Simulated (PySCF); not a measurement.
Orbital gap (eV) of eight silicon and germanium compounds: PBE beside r2SCAN, computed with PySCF for isolated molecules in the bases named; differences from unrounded values. The eight are the first of their class met in an unordered collection, after screening for sound electronic states; none was chosen by its value. Each molecule has one DFT geometry for both levels.

| molecule | basis | r2SCAN | PBE | difference |
|---|---|---|---|---|
| C₂H₈BClSi, SMILES CB(C)[SiH2]Cl | def2-TZVP | 4.45 | 3.90 | -0.55 |
| Si(Cl)(Me)2(NH2) (C2H8ClNSi), SMILES C[Si](C)(N)Cl | def2-TZVP | 7.20 | ? | ? |
| Si(H)2(Me)(NHMe) (C2H9NSi), SMILES N(C)[SiH2]C | def2-TZVP | 6.10 | 5.29 | -0.81 |
| H7NO2Si2, SMILES N[Si](O)(O)[SiH3] | def2-TZVP | 6.38 | ? | ? |
| Si(CCH)(Me)(OH)2 (C₃H₆O₂Si), SMILES C#C[Si](C)(O)O | def2-TZVP | 6.46 | ? | ? |
| C2H9FOSi2, SMILES C[Si@H](O)[C@@H]([SiH3])F | def2-TZVP | 6.65 | 5.97 | -0.68 |
| C3H13NSi2, SMILES C(C)C(N)([SiH3])[SiH3] | def2-TZVP | 5.44 | 4.80 | -0.64 |
| C₃H₉NSi, SMILES C/N=C/[SiH2]C | def2-TZVP | 4.37 | 3.90 | -0.46 |

Complete the blanks. (Estimate from the structure and the level; the computed values follow.)


- H7NO2Si2, SMILES N[Si](O)(O)[SiH3], PBE: 5.78
- H7NO2Si2, SMILES N[Si](O)(O)[SiH3], difference: -0.61
- Si(Cl)(Me)2(NH2) (C2H8ClNSi), SMILES C[Si](C)(N)Cl, PBE: 6.14
- Si(Cl)(Me)2(NH2) (C2H8ClNSi), SMILES C[Si](C)(N)Cl, difference: -1.06
- Si(CCH)(Me)(OH)2 (C₃H₆O₂Si), SMILES C#C[Si](C)(O)O, PBE: 5.92
- Si(CCH)(Me)(OH)2 (C₃H₆O₂Si), SMILES C#C[Si](C)(O)O, difference: -0.54

PBE lies below r2SCAN in 8 and above it in 0 of the eight; the mean signed difference is -0.67 and the largest -1.06 eV.
